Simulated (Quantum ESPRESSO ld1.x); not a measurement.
The numbers below are computed, except where a source is named.
Q: The mean radii <r> (bohr) of the occupied orbitals of an atom or ion are listed with their occupations. Level of theory: scalar-relativistic Kohn-Sham, LDA (Slater exchange, Perdew-Zunger correlation), spin-polarised, spherical densities, point nucleus (ld1.x of Quantum ESPRESSO 7.5).

orbital  occ.      <r>
1s up       1  0.01177
1s down     1  0.01177
2s up       1  0.04941
2s down     1  0.04941
2p up       3  0.04752
2p down     3  0.04752
3s up       1   0.1279
3s down     1   0.1279
3p up       3   0.1347
3p down     3   0.1347
3d up       5   0.1231
3d down     5   0.1231
4s up       1   0.2745
4s down     1   0.2745
4p up       3   0.3005
4p down     3   0.3005
4d up       5   0.3104
4d down     5   0.3104
4f up       7   0.2996
4f down     7   0.2996
5s up       1   0.5548
5s down     1   0.5545
5p up       3   0.6316
5p down     3   0.6312
5d up       5   0.7280
5d down     5   0.7277
6s up       1    1.214
6s down     1    1.215
6p up       3    1.547
6p down     3    1.547
5f up       7    1.043
5f down     5    1.045
6d up       1    2.645
7p up       1    4.430

Name the element and its charge. Open shells, if any, are filled with parallel spins first.

A: Z = 101, mendelevium, charge +1: Md+ in [Rn] 5f12 6d1 7p1. The 1s radius gives Z: for a bare nucleus <r> = (2 gamma + 1)/(2Z) with gamma = sqrt(1 - (Z/c)^2), 0.01164 bohr for Z = 101, and screening makes it slightly larger (0.01177 here). The occupations add up to 100, and the charge is Z minus that.

The calculation behind this took 1.1 s of wall time on one thread (processor not recorded).
